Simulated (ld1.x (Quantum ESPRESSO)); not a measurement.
# Before and after: TM potential for At (Z = 85)

```
Element                 : astatine (At)
Generator               : ld1.x (Quantum ESPRESSO) 7.5
Type                    : norm-conserving Troullier–Martins (Kleinman–Bylander form)
Functional              : PBE
Relativity              : scalar-relativistic
Frozen core             : [Xe] 4f14
Valence charge          : 17
Reference configuration : 5d10 6s2 6p4 (charge +1)
Partial waves           : 6s (bound): rc 1.40 bohr; 6p (bound): rc 2.10 bohr; 5d (bound): rc 1.40 bohr
Local potential         : all-electron potential smoothed inside 1.60 bohr (lloc = -2)
Core correction         : none
```

Change: local potential all-electron potential smoothed inside 1.16 bohr (lloc = -2).

Cutoffs: the cutoffs (Ry, on a coarse ladder) from which the occupation-weighted sum of valence levels, in a spherical-Bessel basis at the reference potential, stays within 10 and 1 mRy of its value at 400 Ry; they do not see the model core or the augmentation charge, which bear on the density cutoff. Errors are all-electron minus pseudo energies relative to the spin-unpolarised reference configuration.

Q: How do hardness, ghosts and transferability respond?

A: The potential gets neither clearly harder nor softer (90 Ry and 180 Ry → 90 Ry and 180 Ry); a bound ghost appears in p, s, which as a rule spoils a file; the number of tests that count goes from 7 to 6; of the 6 tests that both files solve, the error grows in 4 and shrinks in 2 by more than 15 % and 0.3 meV (median size 6.2 → 10.6 meV); the range in which the s phases agree widens (upper end -1.3 → 4.0); the range in which the p phases agree widens (upper end 1.0 → at the end of the scan). In the separable form a ghost depends on how the local part lies against the semilocal potential of the channel, so the choice of the local part can create or remove one.

| quantity | base | changed |
| --- | --- | --- |
| cutoff, loose | 90 Ry | 90 Ry |
| cutoff, tight | 180 Ry | 180 Ry |
| loose cutoff by channel (10 mRy a level) | s 45 Ry, p 12 Ry, d 50 Ry | s 45 Ry, p 10 Ry, d 50 Ry |
| bound ghosts | none | s, p |
| tests counted (converged, no solver errors) | 7 of 7 | 6 of 7 |
| error for 5d10 6s2 6p5, meV [ΔE -10.48 eV] | +11 | +2.3 |
| error for 5d10 6s2 6p3, meV [ΔE 18.70 eV] | -0.3 | -12 |
| error for 5d10 6s2 6p2, meV [ΔE 46.33 eV] | +20 | -31 |
| error for 5d10 6s1 6p5, meV [ΔE 13.54 eV] | -0.6 | -13 |
| error for 5d10 6s2 6p4.5, meV [ΔE -6.22 eV] | +4.7 | +2.3 |
| error for 5d10 6s1 6p6, meV [ΔE 2.38 eV] | -7.7 | -8.9 |
| s: phases at 2.31 bohr within 0.05 rad from the reference energy up to (Ry; the scan ends near 5) | -1.3 | 4.0 |
| p: phases at 2.31 bohr within 0.05 rad from the reference energy up to (Ry; the scan ends near 5) | 1.0 | to the end of the scan |
| d: phases at 2.31 bohr within 0.05 rad from the reference energy up to (Ry; the scan ends near 5) | 0.5 | to the end of the scan |

Changed file: Tests not counted: 5d9 6s2 6p5 (solver errors, printed error -2546 eV). A true bound ghost makes a file unfit for plane-wave use even where its test errors are small: the radial tests pick states by their node count and pass the ghost by. Where a test does run into it, the solver fails or the error is huge.

Run times: of two timed runs behind this, the shorter took 1.4 s of wall time and the longer 1.8 s, on one thread (processor not recorded).
